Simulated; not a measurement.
The same molecule with X = Ti, Zr, Hf. PBE0-D4/def2-TZVP geometries, multiplicity 1. Each molecule was computed in one conformer, which needn't be the lowest.

Elements past krypton have def2 core potentials. Scalar relativity is left out up to krypton.

```csv
X,molecule,mean X–N bond length / Å,HOMO–LUMO gap (ωB97M-V/def2-TZVPP) / eV,LUMO energy (B3LYP/def2-TZVPP) / eV,LUMO energy (PBE/def2-TZVPP) / eV
Zr,`C[NH][Zr]([NH]C)([NH]C)[NH]C`,2.050,9.43,-0.21,-0.74
Hf,`C[NH][Hf]([NH]C)([NH]C)[NH]C`,2.050,9.90,0.04,-0.49
```

(1) Give the row for X = Ti, `C[NH][Ti]([NH]C)([NH]C)[NH]C`. (An estimate is asked.)

## Answers

(1) The program gave:
| X | molecule | mean X–N bond length / Å | HOMO–LUMO gap (ωB97M-V/def2-TZVPP) / eV | LUMO energy (B3LYP/def2-TZVPP) / eV | LUMO energy (PBE/def2-TZVPP) / eV |
| --- | --- | --- | --- | --- | --- |
| Ti | `C[NH][Ti]([NH]C)([NH]C)[NH]C` | 1.896 | 9.78 | -0.61 | -1.31 |

From Ti to Hf the mean X–N bond length isn't monotonic: highest at Zr, lowest at Ti; the HOMO–LUMO gap (ωB97M-V/def2-TZVPP) isn't monotonic: highest at Hf, lowest at Zr; the LUMO energy (B3LYP/def2-TZVPP) rises at each step, by 0.65 eV in all; the LUMO energy (PBE/def2-TZVPP) rises at each step, by 0.82 eV in all.

B3LYP here is the variant with VWN-RPA as its local correlation; programs differ in this.

Positive LUMOs are unbound, so they and the gaps depend on the basis.

Wall times of runs on species here (25 atoms): PBE0-D4/def2-TZVPP single point (3 runs), 2.2 to 13 s each; B97M-V/def2-TZVPP single point (3 runs), 3.7 to 12 s each; wB97M-V/def2-TZVPP single point (3 runs), 6 to 15 s each; PBE0-D4/def2-TZVP relaxation (3 runs), 13 to 64 s each. They ran on one NVIDIA H100 GPU, with 4 threads of AMD EPYC 7R13. The hosts and some GPUs were shared with other jobs. The program was a development build.
